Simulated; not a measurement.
An input meant for fac-[Mn(CN)3(NH3)3]+ (C₃H₉MnN₆⁺) (charge 1, quartet).

```yaml
crystal:
  periodic: [true, true, true]
  atoms:
    - {symbol: Mn, position_ang: [0.223609, 0.224419, 0.224714]}
    - {symbol: C, position_ang: [0.209966, 0.229277, 2.134161]}
    - {symbol: N, position_ang: [0.090601, 0.118804, 3.305322]}
    - {symbol: N, position_ang: [0.282098, 0.274780, -1.910479]}
    - {symbol: H, position_ang: [-0.320423, -0.369708, -2.445299]}
    - {symbol: H, position_ang: [1.252742, 0.101836, -2.220443]}
    - {symbol: H, position_ang: [0.058847, 1.230872, -2.232881]}
    - {symbol: C, position_ang: [2.133196, 0.217421, 0.237700]}
    - {symbol: N, position_ang: [3.305190, 0.101915, 0.132185]}
    - {symbol: N, position_ang: [-1.911592, 0.275451, 0.267305]}
    - {symbol: H, position_ang: [-2.440467, -0.270530, -0.430322]}
    - {symbol: H, position_ang: [-2.215305, 1.258452, 0.167424]}
    - {symbol: H, position_ang: [-2.247361, -0.020677, 1.198488]}
    - {symbol: C, position_ang: [0.234936, 2.134201, 0.222811]}
    - {symbol: N, position_ang: [0.130243, 3.306748, 0.112513]}
    - {symbol: N, position_ang: [0.269633, -1.911323, 0.274251]}
    - {symbol: H, position_ang: [1.224779, -2.235566, 0.049788]}
    - {symbol: H, position_ang: [-0.376508, -2.441306, -0.330744]}
    - {symbol: H, position_ang: [0.095817, -2.225076, 1.243518]}
basis:
  gaussian: {orbitals: 6-31G}
total_charge: 1
magnetization: {spin_polarized: true, initial_magnetization: 3}
hamiltonian: {xc: {name: PBE-QIDH}}
accuracy: high
output: {forces: true}
```

```sh
$ dft run in.yaml --threads 4 --pin off --events-out ev --progress --plain --max-ram 9574MiB
```

Problem. Predict how the program answers.

Solution. The program refused the input. The species is marked periodic without a cell.
```
Error: YAML parse error: error: line 2 column 3: crystal: missing field `lattice` (a structure is typed as `lattice` and `atoms`, a molecule's as `atoms` in Å alone, or read from a run's directory, `checkpoint`)
 --> <input>:2:3
1 | crystal:
2 |   periodic: [true, true, true]
3 |   atoms:
4 |     - {symbol: Mn, position_ang: [0.223609, 0.224419, 0.224714]}
```

Timing: the run behind this (19 atoms in its input) lasted 0.05 s of wall time on 4 threads of Intel Xeon 6975P-C. The host was shared, and the program was a development build.
